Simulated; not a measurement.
A short molecular-dynamics run on (Cl2In-mu-NHMe)3 (C₃H₁₂Cl₆In₃N₃).

```yaml
crystal:
  periodic: [false, false, false]
  atoms:
    - {symbol: In, position_ang: [-0.248284, -0.381146, 1.956520]}
    - {symbol: Cl, position_ang: [-1.113065, -2.519861, 1.359122]}
    - {symbol: Cl, position_ang: [-0.215157, 0.385251, 4.202406]}
    - {symbol: N, position_ang: [-1.518448, 1.010986, 0.802354]}
    - {symbol: C, position_ang: [-2.956096, 0.657647, 0.950220]}
    - {symbol: In, position_ang: [-0.867141, 1.296252, -1.291160]}
    - {symbol: Cl, position_ang: [-2.819201, 1.527226, -2.622433]}
    - {symbol: Cl, position_ang: [0.737846, 3.035678, -1.016314]}
    - {symbol: N, position_ang: [0.215751, -0.475758, -2.029288]}
    - {symbol: C, position_ang: [-0.676368, -1.639307, -2.287628]}
    - {symbol: In, position_ang: [2.065393, -0.959068, -0.900671]}
    - {symbol: Cl, position_ang: [2.305391, -3.316576, -0.837784]}
    - {symbol: Cl, position_ang: [3.783471, 0.347523, -1.880141]}
    - {symbol: N, position_ang: [1.825952, -0.311536, 1.209114]}
    - {symbol: C, position_ang: [2.531599, 0.953519, 1.552660]}
    - {symbol: H, position_ang: [-1.358095, 1.944058, 1.215324]}
    - {symbol: H, position_ang: [-3.288055, 0.787456, 2.001636]}
    - {symbol: H, position_ang: [-3.101820, -0.406272, 0.676472]}
    - {symbol: H, position_ang: [-3.595682, 1.276577, 0.287575]}
    - {symbol: H, position_ang: [0.602285, -0.148773, -2.930729]}
    - {symbol: H, position_ang: [-0.118413, -2.466670, -2.770306]}
    - {symbol: H, position_ang: [-1.529746, -1.345487, -2.932868]}
    - {symbol: H, position_ang: [-1.071306, -2.022408, -1.326627]}
    - {symbol: H, position_ang: [2.277441, -1.091023, 1.716744]}
    - {symbol: H, position_ang: [2.071743, 1.795119, 0.998983]}
    - {symbol: H, position_ang: [3.598861, 0.905957, 1.256503]}
    - {symbol: H, position_ang: [2.461147, 1.160615, 2.640284]}
basis:
  gaussian: {orbitals: def2-SVP}
hamiltonian: {xc: {name: BLYP}, dispersion: d3bj}
md: {timestep: 1 fs, n_steps: 25, ensemble: nvt_langevin, temperature: 1500, initial_velocities: maxwell_boltzmann, friction: 0.01, seed: 899}
scf: {omitted_lower_state_checks: [starts]}
```

```sh
$ dft run in.yaml --threads 2 --pin off --events-out ev --progress --plain --max-ram 22528MiB --backend cuda --devices 0, --max-vram 18GiB
```

| step | time (fs) | potential energy (eV) | kinetic (eV) | T (K) |
| --- | --- | --- | --- | --- |
| 0 | 0.0 | -98410.6021 | 5.0411 | 1444 |
| 1 | 1.0 | -98410.2001 | 4.4930 | 1287 |
| 2 | 2.0 | -98409.4728 | 3.9826 | 1141 |
| 3 | 3.0 | -98409.1205 | 3.8177 | 1094 |
| 4 | 4.0 | -98409.0102 | 3.6335 | 1041 |
| 5 | 5.0 | -98408.8754 | 3.4750 | 996 |
| 6 | 6.0 | -98408.6742 | 3.3753 | 967 |
| 7 | 7.0 | -98408.3838 | 3.2098 | 920 |
| 8 | 8.0 | -98408.1549 | 3.2091 | 920 |
| 9 | 9.0 | -98408.4963 | 3.6474 | 1045 |
| 10 | 10.0 | -98409.1769 | 4.5014 | 1290 |
| 11 | 11.0 | -98409.4513 | 4.6066 | 1320 |
| 12 | 12.0 | -98409.2393 | 4.5282 | 1297 |
| 13 | 13.0 | -98408.9878 | 4.4175 | 1266 |
| 14 | 14.0 | -98408.8418 | 4.3017 | 1233 |
| 15 | 15.0 | -98408.6765 | 3.8671 | 1108 |
| 16 | 16.0 | -98408.4765 | 3.6197 | 1037 |
| 17 | 17.0 | -98408.2401 | 3.2110 | 920 |
| 18 | 18.0 | -98407.9213 | 2.9397 | 842 |
| 19 | 19.0 | -98407.6117 | 2.4669 | 707 |
| 20 | 20.0 | -98407.6369 | 2.6849 | 769 |
| 21 | 21.0 | -98407.8506 | 3.1123 | 892 |
| 22 | 22.0 | -98407.9169 | 3.1685 | 908 |
| 23 | 23.0 | -98407.9595 | 3.0076 | 862 |
| 24 | 24.0 | -98407.9395 | 2.8763 | 824 |
| 25 | 25.0 | -98407.8680 | 2.7513 | 788 |

Velocities are drawn at the set temperature; a run this short doesn't reach equilibrium. Under Langevin dynamics the printed temperature counts 3N degrees of freedom, so it starts below the set value.

In the def2 sets In takes a core potential; there is no spin–orbit coupling.

Frames (Å, forces in eV/Å):

```xyz
27
time=0.0 fs
In   -0.248   -0.381    1.957    0.026   -0.006    0.015
Cl   -1.113   -2.520    1.359   -0.069   -0.179   -0.062
Cl   -0.215    0.385    4.202   -0.002    0.075    0.208
N    -1.518    1.011    0.802    0.120    0.121    0.028
C    -2.956    0.658    0.950   -0.360   -0.095    0.032
In   -0.867    1.296   -1.291    0.021    0.011   -0.018
Cl   -2.819    1.527   -2.622   -0.176    0.022   -0.124
Cl    0.738    3.036   -1.016    0.144    0.159    0.015
N     0.216   -0.476   -2.029    0.107    0.112   -0.079
C    -0.676   -1.639   -2.288   -0.207   -0.270   -0.048
In    2.065   -0.959   -0.901   -0.002   -0.007    0.012
Cl    2.305   -3.317   -0.838    0.015   -0.211    0.011
Cl    3.783    0.348   -1.880    0.152    0.128   -0.098
N     1.826   -0.312    1.209    0.005   -0.175    0.019
C     2.532    0.954    1.553    0.158    0.293    0.074
H    -1.358    1.944    1.215    0.012   -0.004    0.001
H    -3.288    0.787    2.002    0.011   -0.005   -0.037
H    -3.102   -0.406    0.676    0.011    0.070    0.006
H    -3.596    1.277    0.288    0.030   -0.031    0.043
H     0.602   -0.149   -2.931   -0.002    0.003    0.006
H    -0.118   -2.467   -2.770   -0.015    0.020    0.012
H    -1.530   -1.345   -2.933    0.023   -0.010    0.017
H    -1.071   -2.022   -1.327    0.024    0.032   -0.042
H     2.277   -1.091    1.717   -0.013    0.004   -0.001
H     2.072    1.795    0.999    0.012   -0.052    0.027
H     3.599    0.906    1.257   -0.029    0.001    0.008
H     2.461    1.161    2.640    0.003   -0.006   -0.025
27
time=3.0 fs
In   -0.252   -0.380    1.980   -0.044   -0.078   -0.370
Cl   -1.111   -2.511    1.349   -0.051   -0.213   -0.060
Cl   -0.236    0.394    4.190   -0.019    0.201    0.581
N    -1.529    0.966    0.789    0.605    4.000    0.305
C    -2.972    0.695    0.929   -0.779   -2.941    1.538
In   -0.875    1.294   -1.300    0.331    0.003   -0.117
Cl   -2.825    1.552   -2.632   -0.131    0.008   -0.116
Cl    0.764    3.047   -1.015   -0.118   -0.120    0.018
N     0.234   -0.496   -2.037   -0.767    0.493    0.281
C    -0.675   -1.625   -2.310    3.182   -2.332    2.135
In    2.073   -0.963   -0.911    0.076   -0.094    0.384
Cl    2.332   -3.336   -0.826   -0.043    0.005    0.005
Cl    3.771    0.346   -1.909    0.176    0.145   -0.082
N     1.849   -0.340    1.266   -1.928    2.116   -1.863
C     2.509    0.952    1.592    0.856   -0.949    1.089
H    -1.329    2.064    1.142   -0.529   -3.233   -0.770
H    -3.271    0.885    2.019    0.281   -0.745   -0.734
H    -3.139   -0.484    0.617    0.151    2.660    0.875
H    -3.710    1.308    0.416    0.166    0.494   -1.094
H     0.520   -0.199   -2.944    1.008    0.869   -1.314
H    -0.040   -2.554   -2.559   -0.943    0.989   -0.857
H    -1.578   -1.428   -2.795   -1.623    0.523   -1.693
H    -0.911   -1.947   -1.322   -1.114   -0.545    1.411
H     2.108   -1.152    1.718    1.695   -2.423    1.784
H     1.959    1.638    0.972    0.119    1.240   -0.366
H     3.587    0.886    1.351   -0.033    0.293   -0.422
H     2.497    1.259    2.681   -0.525   -0.364   -0.548
27
time=7.0 fs
In   -0.257   -0.376    2.008   -0.025   -0.200   -1.037
Cl   -1.112   -2.491    1.332   -0.101   -0.291   -0.012
Cl   -0.261    0.401    4.181   -0.061    0.385    1.054
N    -1.537    0.953    0.759   -0.785   -1.668   -1.572
C    -3.010    0.707    0.914   -0.218    1.238    0.215
In   -0.886    1.296   -1.307    0.691   -0.098   -0.618
Cl   -2.837    1.587   -2.647   -0.030   -0.002   -0.063
Cl    0.796    3.061   -1.014   -0.400   -0.394    0.018
N     0.257   -0.509   -2.061   -0.688    1.664   -2.770
C    -0.674   -1.624   -2.311   -1.380   -1.802    3.748
In    2.085   -0.968   -0.923    0.130   -0.283    0.767
Cl    2.376   -3.354   -0.818   -0.098    0.186   -0.006
Cl    3.743    0.352   -1.949    0.262    0.205   -0.095
N     1.873   -0.378    1.328   -1.273   -3.717    0.791
C     2.470    0.926    1.644    1.165   -0.304   -0.643
H    -1.335    1.887    0.956    0.429    2.554    1.294
H    -3.201    0.947    1.943   -0.394   -0.597    1.480
H    -3.210   -0.316    0.649   -0.329   -0.931    0.007
H    -3.811    1.380    0.467    1.296   -0.226   -0.785
H     0.492   -0.208   -3.060    0.562    0.167    1.349
H    -0.069   -2.547   -2.420   -0.323   -0.123   -1.638
H    -1.760   -1.490   -2.791    2.453   -0.001    0.387
H    -0.842   -1.923   -1.207   -1.097    0.230   -0.966
H     2.072   -1.371    1.879    0.452    3.082   -1.241
H     1.855    1.550    0.960    1.068    0.757    0.066
H     3.583    0.873    1.484   -0.521    0.458   -0.681
H     2.426    1.351    2.644   -0.783   -0.291    0.952
27
time=10.0 fs
In   -0.262   -0.373    2.027   -0.037   -0.384   -1.479
Cl   -1.113   -2.475    1.316   -0.174   -0.359    0.006
Cl   -0.275    0.407    4.175   -0.096    0.523    1.380
N    -1.546    0.939    0.733   -0.576   -0.750   -0.991
C    -3.036    0.718    0.898    0.911    3.490    1.161
In   -0.896    1.301   -1.313    0.877   -0.107   -0.864
Cl   -2.852    1.618   -2.656    0.066   -0.012    0.006
Cl    0.820    3.070   -1.017   -0.561   -0.548    0.004
N     0.271   -0.507   -2.098   -1.162    0.887   -1.337
C    -0.684   -1.651   -2.281   -0.746   -0.688    2.717
In    2.096   -0.971   -0.934   -0.080   -0.562    0.953
Cl    2.413   -3.364   -0.811   -0.102    0.315   -0.037
Cl    3.721    0.357   -1.984    0.350    0.283   -0.118
N     1.874   -0.435    1.373   -1.314   -0.364   -0.332
C     2.453    0.895    1.682    0.159    0.354    0.158
H    -1.332    1.898    0.936    0.069    1.201    1.021
H    -3.192    0.961    1.947   -0.517   -0.520    0.846
H    -3.323   -0.232    0.643   -0.590   -3.082   -0.584
H    -3.748    1.427    0.406    0.793    0.023   -0.563
H     0.533   -0.167   -3.057    0.312   -0.137    0.689
H    -0.133   -2.563   -2.520    0.091   -0.337   -1.027
H    -1.713   -1.530   -2.772    1.429    0.370   -0.046
H    -0.921   -1.924   -1.201   -0.363    0.167   -0.742
H     2.117   -1.270    1.935    0.751    0.345   -0.064
H     1.879    1.525    0.980    0.798    0.653   -0.167
H     3.544    0.885    1.533    0.170    0.254   -0.538
H     2.330    1.405    2.681   -0.456   -1.015   -0.050
27
time=14.0 fs
In   -0.268   -0.369    2.045   -0.092   -0.743   -1.783
Cl   -1.131   -2.447    1.297   -0.272   -0.486   -0.014
Cl   -0.295    0.417    4.173   -0.142    0.675    1.684
N    -1.573    0.908    0.697    0.994    3.320    1.404
C    -3.049    0.754    0.888   -1.176   -1.632    1.070
In   -0.905    1.307   -1.321    0.964    0.037   -1.028
Cl   -2.882    1.664   -2.663    0.251   -0.046    0.131
Cl    0.845    3.078   -1.017   -0.700   -0.678   -0.019
N     0.286   -0.502   -2.152   -1.447   -0.324    1.539
C    -0.696   -1.705   -2.210    2.856   -0.199   -2.335
In    2.110   -0.974   -0.950   -0.349   -0.974    1.219
Cl    2.456   -3.379   -0.804   -0.097    0.485   -0.090
Cl    3.699    0.361   -2.026    0.465    0.391   -0.159
N     1.856   -0.511    1.438   -0.345    1.328   -0.606
C     2.412    0.850    1.733    0.497    1.235   -0.717
H    -1.303    2.016    1.044   -0.954   -3.344   -0.737
H    -3.289    0.940    2.010    0.091   -0.377   -1.436
H    -3.517   -0.322    0.562    1.518    2.059    0.750
H    -3.585    1.487    0.275   -0.225    0.284   -0.128
H     0.651   -0.139   -3.040   -0.135   -0.384   -0.434
H    -0.190   -2.605   -2.754   -0.571    1.026    1.268
H    -1.566   -1.508   -2.779   -1.301    0.881   -1.383
H    -1.107   -1.906   -1.256    0.174   -0.635    1.810
H     2.282   -1.165    2.108    0.090   -0.461   -0.326
H     2.050    1.603    0.985   -0.234   -0.420    0.088
H     3.511    0.904    1.555   -0.057   -0.248    0.415
H     2.147    1.328    2.720    0.196   -0.770   -0.181
27
time=17.0 fs
In   -0.274   -0.368    2.056   -0.091   -0.897   -1.893
Cl   -1.146   -2.423    1.282   -0.369   -0.654    0.008
Cl   -0.309    0.426    4.177   -0.162    0.724    1.745
N    -1.588    0.907    0.680    0.712    0.611    1.574
C    -3.058    0.764    0.886   -1.033   -0.105   -1.897
In   -0.907    1.314   -1.325    0.950    0.101   -1.158
Cl   -2.907    1.690   -2.662    0.411   -0.072    0.234
Cl    0.861    3.079   -1.011   -0.752   -0.732   -0.055
N     0.277   -0.499   -2.179   -0.300   -0.032    1.472
C    -0.681   -1.750   -2.162   -1.542    1.859   -3.270
In    2.120   -0.973   -0.961   -0.482   -1.257    1.394
Cl    2.485   -3.401   -0.797   -0.120    0.707   -0.134
Cl    3.683    0.372   -2.058    0.507    0.424   -0.195
N     1.845   -0.546    1.472    1.717   -0.419    0.975
C     2.389    0.820    1.758    1.775    1.694   -2.280
H    -1.353    1.845    1.103   -0.197   -0.573   -0.320
H    -3.352    0.884    1.931   -0.037    0.439    0.440
H    -3.529   -0.223    0.569    1.031    0.511    0.096
H    -3.511    1.527    0.164   -0.192   -0.533    1.077
H     0.773   -0.126   -3.052   -1.186   -1.133    0.628
H    -0.268   -2.563   -2.823    0.226   -0.100    1.379
H    -1.568   -1.458   -2.872    0.884   -0.083    0.965
H    -1.230   -1.941   -1.178    1.535   -0.080   -0.669
H     2.421   -1.187    2.239   -1.881    1.216   -2.555
H     2.199    1.647    0.949   -0.780   -1.384    0.867
H     3.532    0.890    1.622   -0.943   -0.521    0.938
H     2.010    1.201    2.706    0.318    0.287    0.637
27
time=21.0 fs
In   -0.285   -0.368    2.071   -0.001   -1.044   -1.938
Cl   -1.161   -2.398    1.265   -0.433   -0.833    0.019
Cl   -0.330    0.447    4.186   -0.180    0.726    1.661
N    -1.609    0.902    0.665    0.270   -1.487    1.007
C    -3.087    0.787    0.876    1.093    0.266   -0.222
In   -0.908    1.323   -1.330    0.837    0.337   -1.166
Cl   -2.933    1.718   -2.667    0.594   -0.126    0.364
Cl    0.879    3.081   -1.007   -0.802   -0.833   -0.059
N     0.241   -0.498   -2.194    0.093   -0.889    2.808
C    -0.668   -1.774   -2.127   -2.407    3.815   -3.304
In    2.130   -0.971   -0.971   -0.586   -1.445    1.502
Cl    2.522   -3.436   -0.787   -0.180    1.000   -0.183
Cl    3.662    0.383   -2.106    0.510    0.397   -0.198
N     1.846   -0.579    1.513   -1.509    2.958   -3.945
C     2.381    0.790    1.762    1.208    0.376    1.245
H    -1.396    1.703    1.205    0.677    2.058    0.540
H    -3.395    0.815    1.924    0.048    0.742    0.487
H    -3.457   -0.140    0.556   -0.451   -2.099   -0.937
H    -3.468    1.519    0.187   -1.249    0.920   -0.025
H     0.784   -0.287   -3.048   -0.685   -0.356   -0.338
H    -0.343   -2.569   -2.754    1.274   -1.512    0.019
H    -1.494   -1.380   -2.888    0.472   -0.837    1.471
H    -1.194   -1.999   -1.173    0.930    0.149   -0.058
H     2.392   -1.107    2.111    1.327   -2.534    1.579
H     2.300    1.602    1.035   -1.248   -0.016   -0.698
H     3.496    0.834    1.844   -0.095   -0.591    0.398
H     1.936    1.060    2.743    0.494    0.858   -0.029
27
time=25.0 fs
In   -0.291   -0.369    2.084    0.072   -1.020   -1.795
Cl   -1.178   -2.368    1.245   -0.454   -0.984   -0.003
Cl   -0.349    0.466    4.197   -0.181    0.706    1.519
N    -1.626    0.889    0.659    0.782    2.880    3.350
C    -3.116    0.818    0.872   -0.708   -2.252   -0.627
In   -0.910    1.330   -1.339    0.591    0.558   -1.041
Cl   -2.959    1.740   -2.664    0.724   -0.158    0.404
Cl    0.895    3.089   -1.006   -0.854   -0.927   -0.057
N     0.202   -0.506   -2.181    1.688   -1.006    1.443
C    -0.661   -1.757   -2.135    1.982   -0.858   -1.601
In    2.139   -0.970   -0.985   -0.572   -1.455    1.364
Cl    2.558   -3.473   -0.774   -0.239    1.257   -0.205
Cl    3.642    0.399   -2.153    0.455    0.305   -0.147
N     1.851   -0.594    1.524    0.995   -0.346   -1.221
C     2.400    0.762    1.786    0.736   -0.236    2.526
H    -1.371    1.785    1.307   -0.333   -1.644   -2.118
H    -3.410    0.883    1.987    0.396   -0.084   -1.337
H    -3.437   -0.234    0.424    0.252    1.725    1.019
H    -3.640    1.590    0.248    0.180   -0.211    0.443
H     0.665   -0.468   -3.125   -0.587    0.444    0.622
H    -0.277   -2.719   -2.665    0.275    1.360    0.867
H    -1.344   -1.365   -2.792   -3.372    0.088   -1.771
H    -1.075   -2.046   -1.191   -0.189    0.181    1.136
H     2.467   -1.293    2.088   -1.501    0.899   -1.188
H     2.233    1.556    1.066   -0.207    0.149   -0.845
H     3.460    0.728    2.120    0.214   -0.005   -0.759
H     1.948    1.071    2.750   -0.147    0.633    0.020
```

Hardware: 2 threads of AMD EPYC 7R13 on a shared host and a share (18 GiB) of an NVIDIA H100 80GB HBM3. Wall time 2 min.
